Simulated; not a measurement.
Sg+, 105 electrons, occupied as [Rn] 5f14 6d3 7s2.

Calculated with a radial shooting solver on a logarithmic mesh with Libxc functionals: Dirac Kohn-Sham, PBEsol, spin-unpolarised, spherical densities, point nucleus; open shells are shared between the two j in proportion to 2j + 1; speed of light set to 411.108 atomic units (3 times the physical value, a model run).

Energy parts (hartree):
part                       energy
total                 -36310.6579
kinetic                37103.3604
electron-nucleus      -86837.0425
Hartree                13971.8555
exchange-correlation    -548.8314

Orbitals (lengths in bohr, moments of r in powers of bohr; <r^-3> diverges for s and p1/2; r(max) is where P^2 peaks; r(90%) holds 90 % of the orbital's charge):
| orbital | occ. | eigenvalue (hartree) | r(max) | r(90%) | <1/r> | <r^-3> |
|---|---|---|---|---|---|---|
| 1s1/2 | 2 | -5041.461 | 0.009151 | 0.0249 | 109.1 | - |
| 2s1/2 | 2 | -908.4160 | 0.04982 | 0.0889 | 26.23 | - |
| 2p1/2 | 2 | -882.8701 | 0.03815 | 0.0786 | 26.27 | - |
| 2p3/2 | 4 | -861.8007 | 0.03914 | 0.0801 | 25.39 | 45230 |
| 3s1/2 | 2 | -240.1431 | 0.1342 | 0.209 | 10.37 | - |
| 3p1/2 | 2 | -227.3431 | 0.1251 | 0.201 | 10.34 | - |
| 3p3/2 | 4 | -222.4215 | 0.1270 | 0.204 | 10.10 | 10700 |
| 3d3/2 | 4 | -198.9054 | 0.09820 | 0.182 | 10.06 | 1974 |
| 3d5/2 | 6 | -197.5499 | 0.09878 | 0.183 | 9.988 | 1902 |
| 4s1/2 | 2 | -65.60142 | 0.2881 | 0.425 | 4.797 | - |
| 4p1/2 | 2 | -59.40906 | 0.2836 | 0.425 | 4.727 | - |
| 4p3/2 | 4 | -58.04803 | 0.2871 | 0.431 | 4.641 | 2969 |
| 4d3/2 | 4 | -46.61714 | 0.2731 | 0.429 | 4.508 | 514.8 |
| 4d5/2 | 6 | -46.26793 | 0.2742 | 0.430 | 4.483 | 494.3 |
| 4f5/2 | 6 | -30.30707 | 0.2263 | 0.415 | 4.290 | 136.7 |
| 4f7/2 | 8 | -30.19527 | 0.2268 | 0.415 | 4.280 | 135.3 |
| 5s1/2 | 2 | -15.32084 | 0.5714 | 0.836 | 2.319 | - |
| 5p1/2 | 2 | -12.69755 | 0.5821 | 0.866 | 2.231 | - |
| 5p3/2 | 4 | -12.33166 | 0.5890 | 0.877 | 2.194 | 798.0 |
| 5d3/2 | 4 | -7.70091 | 0.6141 | 0.959 | 2.004 | 121.0 |
| 5d5/2 | 6 | -7.61940 | 0.6165 | 0.963 | 1.994 | 115.9 |
| 6s1/2 | 2 | -2.51213 | 1.194 | 1.85 | 0.9962 | - |
| 5f5/2 | 6 | -1.94651 | 0.6819 | 1.25 | 1.591 | 21.44 |
| 5f7/2 | 8 | -1.92943 | 0.6834 | 1.26 | 1.586 | 21.18 |
| 6p1/2 | 2 | -1.72491 | 1.286 | 2.06 | 0.8961 | - |
| 6p3/2 | 4 | -1.66473 | 1.305 | 2.10 | 0.8800 | 130.7 |
| 6d3/2 | 1.2 | -0.54545 | 1.643 | 3.07 | 0.6297 | 10.86 |
| 6d5/2 | 1.8 | -0.53822 | 1.653 | 3.09 | 0.6251 | 10.33 |
| 7s1/2 | 2 | -0.41123 | 2.962 | 4.78 | 0.3723 | - |

The highest occupied level is 7s1/2 at -11.190 eV. The density falls to 0.001 e/bohr^3 at r = 4.75 bohr.

The run behind this needed 0.29 s of wall time on one thread (processor not recorded).
